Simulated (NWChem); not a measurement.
```json
[
 {"": "A", "SMILES": "[NH2][GeH2][OH]", "formula": "GeNH5O", "geometry optimised at": "PBE0/def2-SVP"},
 {"": "B", "SMILES": "C[Si](O)(F)F", "formula": "CH4F2OSi", "geometry optimised at": "PBE0/def2-SVP"},
 {"": "C", "SMILES": "c1(F)c(cco1)F", "formula": "C4H2F2O", "geometry optimised at": "PBE0/def2-SVP"},
 {"": "D", "SMILES": "[SiH3][Se]Cl", "formula": "SiH3SeCl", "geometry optimised at": "PBE0/def2-SVP"}
]
```

**Question.** Rank by dipole moment, lowest first, as NWChem gives it at TPSS/6-31G*. Flexible species stand in one conformer each, which need not be the lowest.

**Answer.** A (0.54 D), B (0.98 D), C (1.69 D), D (2.00 D)
